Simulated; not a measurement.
Values are calculated unless marked as measured or tabulated.
Species: Pa I. Configuration: [Rn] 5f2 6d1 7s2 (the NIST ground configuration).

Level of theory: scalar-relativistic Kohn-Sham, exchange-only B88, spin-unpolarised, spherical densities, finite nucleus; Fermi nuclear charge, rms radius 5.6995 fm (a radial shooting solver on a logarithmic mesh with Libxc functionals).

Energy parts (hartree):
total: -27186.8740
kinetic: 31797.0682
electron-nucleus: -68667.3885
Hartree: 10142.1250
exchange: -458.6787

Orbitals (lengths in bohr, moments of r in powers of bohr; <r^-3> diverges for s and p1/2; r(90%) holds 90 % of the orbital's charge):
orbital,occ.,eigenvalue (hartree),<r^-3>,r(90%)
1s,2,-4148.890,-,0.0257
2s,2,-772.5668,-,0.0910
2p,6,-644.6866,45350,0.0885
3s,2,-194.2778,-,0.221
3p,6,-158.6560,10950,0.231
3d,10,-127.1110,1230,0.217
4s,2,-49.08821,-,0.466
4p,6,-37.43999,2861,0.506
4d,10,-25.50223,291.9,0.539
4f,14,-12.78210,64.74,0.562
5s,2,-10.77544,-,0.963
5p,6,-7.19863,665.3,1.09
5d,10,-3.38394,54.67,1.32
6s,2,-1.64285,-,2.15
6p,6,-0.79104,105.7,2.70
7s,2,-0.13015,-,6.22
6d,1,-0.06127,3.234,5.57
5f,2,-0.05288,4.574,2.74

The highest occupied level is 5f at -1.439 eV. Summed over all electrons, <r^2> = 110.4 bohr^2, which gives a Langevin (diamagnetic) susceptibility term of -87.4 x 10^-6 cm^3/mol.

Time and hardware: the run behind this took 0.13 s on one thread (processor not recorded).
